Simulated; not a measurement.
Reactions of `ClB(Cl)[SiH2][GeH3]`.

Calculated with an electronic-structure code (gas phase, PBE0-D4/def2-TZVP geometries, no zero-point term in ΔE). CBS: MP2 limit from def2 TZ/QZ plus the TZ coupled-cluster correction, frozen cores. This one scheme is used for every species. For Ge outer-core shells are correlated without core-valence functions, which leaves a few kJ/mol of doubt a bond. Scalar relativity is left out up to krypton. Each species was taken in one conformer, which may not be the lowest.

**Question.** Order these by ΔE at CCSD(T)/CBS, lowest first. (Best estimate.)
A. `ClB(Cl)[SiH2][GeH3]` + `COC` → `CB(Cl)Cl` + `CO[SiH2][GeH3]`
B. `ClB(Cl)[SiH2][GeH3]` + `[SH][GeH3]` → `[GeH3][S][GeH3]` + `[SiH3]B(Cl)Cl`
C. `ClB(Cl)[SiH2][GeH3]` + H–F → `F[SiH2][GeH3]` + `ClBCl`
D. `ClB(Cl)[SiH2][GeH3]` + `B1CN1` → `ClB(Cl)B1CN1` + `[SiH3][GeH3]`
E. `ClB(Cl)[SiH2][GeH3]` + `CC(C)C` → `CC(C)CB(Cl)Cl` + `[SiH3][GeH3]`
F. `ClB(Cl)[SiH2][GeH3]` + CH₃SH → `CSB(Cl)Cl` + `[SiH3][GeH3]`
G. `ClB(Cl)[SiH2][GeH3]` + NH₃ → `N[SiH2][GeH3]` + `ClBCl`

**Answer.** A (-183.0 kJ/mol), C (-124.6 kJ/mol), F (-87.0 kJ/mol), G (-44.6 kJ/mol), B (-25.5 kJ/mol), E (-17.0 kJ/mol), D (-7.8 kJ/mol).

Largest T1 diagnostic: 0.014, for `ClB(Cl)B1CN1`.

Wall times of runs on species here: PBE0-D4/def2-TZVP vibrational analysis (18 runs), 1.2 s to 2.8 min each. They ran on 2 to 4 threads of various AMD EPYC, Arm Neoverse and Intel Xeon processors (where recorded), plus one NVIDIA H100 GPU for one of the runs. Some shared hosts and GPUs; development build.
